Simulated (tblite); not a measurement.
A geometry optimisation, step by step.

Compound: C5H7Cl2FSi.
SMILES with atom numbers: `[CH:1]#[C:2][SiH2:3][C@@H:4]([CH2:5][F:6])[CH:7]([Cl:8])[Cl:9]` (hydrogens: H10 on C1; H11, H12 on Si3; H13 on C4; H14, H15 on C5; H16 on C7)

Computed with GFN2-xTB (tblite), gas phase: L-BFGS steps from a force-field or distance-geometry start until the largest atomic force falls under 0.01 eV/Å. 10 of its 118 geometries are shown.

Step 0: E = -809.7331 eV, largest atomic force 0.886 eV/Å
```
atom  x, y, z in Å  |  force x, y, z in eV/Å
C1      3.409    0.059    0.994   -0.854  -0.236  -0.014
C2      2.251   -0.298    0.978    0.437   0.195  -0.104
Si3     0.475   -0.870    0.978   -0.006  -0.178   0.781
C4     -0.454   -0.131   -0.540    0.086   0.394   0.711
C5     -1.909   -0.607   -0.574    0.112   0.499  -0.382
F6     -1.929   -1.957   -0.763   -0.019  -0.266   0.113
C7     -0.304    1.391   -0.628   -0.113  -0.532  -0.024
Cl8    -1.288    2.280    0.577    0.110  -0.326  -0.151
Cl9    -0.753    1.965   -2.259   -0.076   0.076  -0.058
H10     4.415    0.378    1.012   -0.093  -0.042   0.000
H11     0.416   -2.350    0.928    0.070   0.348  -0.132
H12    -0.213   -0.417    2.216    0.213  -0.006  -0.300
H13     0.060   -0.587   -1.379   -0.043   0.172  -0.518
H14    -2.449   -0.172   -1.426    0.048   0.040  -0.004
H15    -2.465   -0.383    0.340    0.136  -0.050   0.095
H16     0.729    1.709   -0.466   -0.010  -0.090  -0.014
```

Step 13: E = -809.8292 eV, largest atomic force 0.108 eV/Å
```
atom  x, y, z in Å  |  force x, y, z in eV/Å
C1      3.352    0.058    0.989    0.053   0.028  -0.004
C2      2.199   -0.280    0.968   -0.006   0.008   0.006
Si3     0.450   -0.870    1.026   -0.008   0.010  -0.037
C4     -0.421   -0.143   -0.532   -0.050   0.026   0.032
C5     -1.879   -0.589   -0.583   -0.002   0.035  -0.052
F6     -1.931   -1.951   -0.737   -0.016   0.001   0.020
C7     -0.293    1.358   -0.626    0.003  -0.080   0.004
Cl8    -1.280    2.187    0.601    0.083  -0.058  -0.037
Cl9    -0.782    1.954   -2.248   -0.028   0.032   0.040
H10     4.360    0.360    0.999    0.011   0.017  -0.017
H11     0.432   -2.322    0.893   -0.026  -0.064   0.016
H12    -0.196   -0.370    2.237   -0.051   0.019   0.032
H13     0.068   -0.556   -1.422    0.004   0.011   0.032
H14    -2.409   -0.151   -1.437    0.010  -0.024  -0.005
H15    -2.418   -0.355    0.342    0.039   0.007  -0.032
H16     0.740    1.680   -0.481   -0.018   0.032   0.003
```

Step 26: E = -809.8422 eV, largest atomic force 0.075 eV/Å
```
atom  x, y, z in Å  |  force x, y, z in eV/Å
C1      3.334    0.088    0.969   -0.040  -0.015  -0.008
C2      2.187   -0.275    0.987   -0.007   0.000  -0.007
Si3     0.436   -0.873    1.041   -0.004  -0.037   0.029
C4     -0.401   -0.163   -0.544   -0.017  -0.021  -0.005
C5     -1.862   -0.586   -0.614   -0.053  -0.032  -0.004
F6     -1.956   -1.952   -0.699    0.052  -0.033   0.014
C7     -0.272    1.333   -0.614    0.011   0.036  -0.028
Cl8    -1.185    2.121    0.689    0.047   0.044   0.023
Cl9    -0.858    1.992   -2.179   -0.009  -0.008  -0.012
H10     4.338    0.405    0.946   -0.023   0.007   0.003
H11     0.388   -2.330    0.944    0.032  -0.004  -0.008
H12    -0.255   -0.361    2.224    0.026   0.008   0.006
H13     0.105   -0.573   -1.424   -0.010   0.005   0.010
H14    -2.364   -0.181   -1.497   -0.010   0.018  -0.072
H15    -2.412   -0.291    0.284   -0.011   0.016   0.026
H16     0.767    1.655   -0.525    0.015   0.015   0.032
```

Step 39: E = -809.8495 eV, largest atomic force 0.042 eV/Å
```
atom  x, y, z in Å  |  force x, y, z in eV/Å
C1      3.296    0.106    0.949    0.009   0.008  -0.001
C2      2.158   -0.281    0.985   -0.003   0.004   0.003
Si3     0.414   -0.891    1.053   -0.013   0.010  -0.009
C4     -0.403   -0.165   -0.538   -0.001   0.009  -0.004
C5     -1.863   -0.589   -0.638    0.011   0.013  -0.003
F6     -1.940   -1.960   -0.656   -0.008   0.009   0.028
C7     -0.250    1.331   -0.601   -0.006  -0.008   0.006
Cl8    -1.074    2.132    0.754    0.003   0.004   0.007
Cl9    -0.900    2.014   -2.126   -0.006   0.011  -0.040
H10     4.292    0.444    0.915    0.010   0.007   0.001
H11     0.392   -2.348    0.963   -0.007   0.001  -0.019
H12    -0.268   -0.363    2.233    0.000  -0.026   0.016
H13     0.116   -0.572   -1.413   -0.002  -0.012   0.003
H14    -2.335   -0.235   -1.561    0.012  -0.003  -0.002
H15    -2.442   -0.248    0.226    0.004  -0.007  -0.003
H16     0.798    1.633   -0.557   -0.003  -0.020   0.017
```

Step 52: E = -809.8518 eV, largest atomic force 0.039 eV/Å
```
atom  x, y, z in Å  |  force x, y, z in eV/Å
C1      3.285    0.123    0.945   -0.009   0.005   0.008
C2      2.148   -0.267    0.991    0.005  -0.006   0.000
Si3     0.409   -0.895    1.054    0.022  -0.015  -0.005
C4     -0.405   -0.166   -0.536    0.000   0.014  -0.002
C5     -1.865   -0.585   -0.638   -0.004   0.005  -0.002
F6     -1.950   -1.955   -0.602   -0.015   0.013   0.028
C7     -0.241    1.328   -0.600   -0.010   0.023  -0.030
Cl8    -1.046    2.137    0.762   -0.001  -0.014  -0.005
Cl9    -0.894    2.018   -2.124    0.008  -0.010   0.013
H10     4.279    0.467    0.907   -0.015   0.000   0.001
H11     0.390   -2.349    0.921    0.020  -0.021   0.006
H12    -0.270   -0.414    2.256   -0.006   0.004  -0.022
H13     0.114   -0.581   -1.407    0.015   0.010   0.006
H14    -2.320   -0.268   -1.583   -0.004   0.011  -0.001
H15    -2.453   -0.205    0.203   -0.003  -0.007   0.000
H16     0.811    1.619   -0.561   -0.004  -0.012   0.003
```

Step 65: E = -809.8555 eV, largest atomic force 0.030 eV/Å
```
atom  x, y, z in Å  |  force x, y, z in eV/Å
C1      3.258    0.161    0.952    0.006   0.003   0.002
C2      2.135   -0.265    1.002   -0.001   0.009  -0.008
Si3     0.411   -0.937    1.036   -0.003   0.013  -0.009
C4     -0.402   -0.175   -0.541   -0.009  -0.003  -0.008
C5     -1.870   -0.564   -0.631   -0.009   0.017  -0.004
F6     -2.002   -1.922   -0.464    0.005   0.022   0.001
C7     -0.223    1.319   -0.599    0.016  -0.024  -0.008
Cl8    -1.009    2.131    0.770    0.005  -0.004   0.009
Cl9    -0.878    2.016   -2.118    0.000  -0.002   0.008
H10     4.242    0.533    0.910   -0.002   0.005   0.015
H11     0.448   -2.387    0.864   -0.006   0.001   0.002
H12    -0.302   -0.499    2.233    0.002  -0.003   0.000
H13     0.111   -0.589   -1.415   -0.004  -0.003  -0.013
H14    -2.304   -0.321   -1.607   -0.007  -0.013   0.010
H15    -2.455   -0.088    0.162   -0.004  -0.019   0.004
H16     0.832    1.597   -0.565    0.011   0.000   0.000
```

Step 78: E = -809.8573 eV, largest atomic force 0.040 eV/Å
```
atom  x, y, z in Å  |  force x, y, z in eV/Å
C1      3.241    0.195    0.969   -0.015  -0.005   0.008
C2      2.123   -0.247    0.990    0.009  -0.004   0.016
Si3     0.412   -0.953    1.011    0.022  -0.016   0.007
C4     -0.408   -0.184   -0.559    0.007  -0.004  -0.003
C5     -1.882   -0.554   -0.625   -0.014  -0.015   0.008
F6     -2.027   -1.901   -0.385   -0.009   0.025  -0.008
C7     -0.200    1.304   -0.606   -0.014   0.030   0.022
Cl8    -0.951    2.112    0.788    0.019  -0.001  -0.031
Cl9    -0.863    2.029   -2.106   -0.017   0.003   0.003
H10     4.220    0.584    0.952   -0.013   0.003   0.002
H11     0.471   -2.401    0.833    0.002   0.011  -0.014
H12    -0.313   -0.545    2.213    0.004   0.006  -0.004
H13     0.087   -0.602   -1.442    0.007  -0.015  -0.005
H14    -2.321   -0.359   -1.608    0.006   0.003  -0.008
H15    -2.458   -0.033    0.146    0.007  -0.009   0.015
H16     0.860    1.564   -0.582   -0.002  -0.011  -0.009
```

Step 91: E = -809.8606 eV, largest atomic force 0.042 eV/Å
```
atom  x, y, z in Å  |  force x, y, z in eV/Å
C1      3.212    0.253    1.034   -0.024   0.005   0.004
C2      2.115   -0.241    1.009    0.021   0.029  -0.003
Si3     0.423   -0.990    0.971    0.005   0.020  -0.023
C4     -0.414   -0.206   -0.584   -0.017   0.037   0.009
C5     -1.901   -0.533   -0.599    0.001   0.024   0.006
F6     -2.084   -1.857   -0.280   -0.003  -0.007  -0.027
C7     -0.168    1.277   -0.639    0.016   0.006   0.007
Cl8    -0.819    2.102    0.794    0.011  -0.017  -0.026
Cl9    -0.885    2.029   -2.100   -0.012  -0.006   0.004
H10     4.170    0.691    1.058   -0.024  -0.026   0.002
H11     0.524   -2.424    0.721   -0.002  -0.025   0.028
H12    -0.322   -0.625    2.174    0.000  -0.030  -0.007
H13     0.046   -0.640   -1.479   -0.025   0.005   0.018
H14    -2.363   -0.374   -1.580    0.031  -0.023   0.006
H15    -2.442    0.046    0.156    0.026   0.005   0.019
H16     0.900    1.502   -0.667   -0.006   0.005  -0.016
```

Step 104: E = -809.8643 eV, largest atomic force 0.056 eV/Å
```
atom  x, y, z in Å  |  force x, y, z in eV/Å
C1      3.178    0.308    1.114   -0.048  -0.029  -0.006
C2      2.101   -0.218    1.019    0.033   0.021   0.016
Si3     0.435   -1.018    0.928   -0.007  -0.001   0.001
C4     -0.418   -0.222   -0.611   -0.005   0.008   0.005
C5     -1.912   -0.508   -0.565   -0.002   0.002  -0.008
F6     -2.115   -1.830   -0.247   -0.001  -0.005  -0.003
C7     -0.138    1.254   -0.691   -0.002  -0.004   0.002
Cl8    -0.661    2.092    0.784   -0.002   0.002   0.011
Cl9    -0.948    2.019   -2.095   -0.001   0.006  -0.013
H10     4.122    0.767    1.193    0.016   0.007  -0.007
H11     0.568   -2.448    0.660    0.011   0.009   0.000
H12    -0.332   -0.714    2.133   -0.008  -0.006   0.001
H13    -0.009   -0.677   -1.517    0.003  -0.002  -0.003
H14    -2.403   -0.334   -1.528   -0.009  -0.007   0.002
H15    -2.404    0.082    0.214    0.006   0.001   0.007
H16     0.929    1.455   -0.802    0.015  -0.003  -0.003
```

Step 117: E = -809.8648 eV, largest atomic force 0.007 eV/Å
```
atom  x, y, z in Å  |  force x, y, z in eV/Å
C1      3.171    0.314    1.119    0.006  -0.001  -0.004
C2      2.091   -0.209    1.032    0.000   0.005   0.000
Si3     0.432   -1.018    0.927    0.000   0.002  -0.002
C4     -0.419   -0.222   -0.614   -0.002   0.000   0.000
C5     -1.913   -0.505   -0.561    0.000   0.002   0.001
F6     -2.117   -1.825   -0.236    0.001  -0.003  -0.001
C7     -0.132    1.251   -0.697    0.001   0.000   0.001
Cl8    -0.643    2.091    0.783   -0.001   0.002   0.002
Cl9    -0.945    2.022   -2.096    0.002  -0.002   0.001
H10     4.116    0.771    1.191   -0.002   0.002   0.001
H11     0.590   -2.444    0.648   -0.001  -0.006  -0.001
H12    -0.350   -0.736    2.128   -0.003   0.000  -0.002
H13    -0.013   -0.682   -1.520   -0.001  -0.001   0.004
H14    -2.411   -0.335   -1.522    0.001   0.002   0.000
H15    -2.399    0.089    0.219   -0.001   0.000   0.000
H16     0.935    1.447   -0.813    0.000  -0.003   0.000
```

**Question.** Summarise the path.

**Answer.** The energy falls by 0.1317 eV from step 0 to step 117; nine tenths of that is first reached at step 51. It never rises by more than 0.2 meV. The largest force goes from 0.886 to 0.007 eV/Å. Among the bonds C4–C7 changes most (a near tie, within 0.001 Å, with another), from 1.532 to 1.504 Å; the atoms move by 0.374 Å rms after alignment.

The cost below is that of the whole relaxation. Time: 1.1 s of wall time. Hardware: Arm Neoverse V1, one thread, no GPU, shared host.
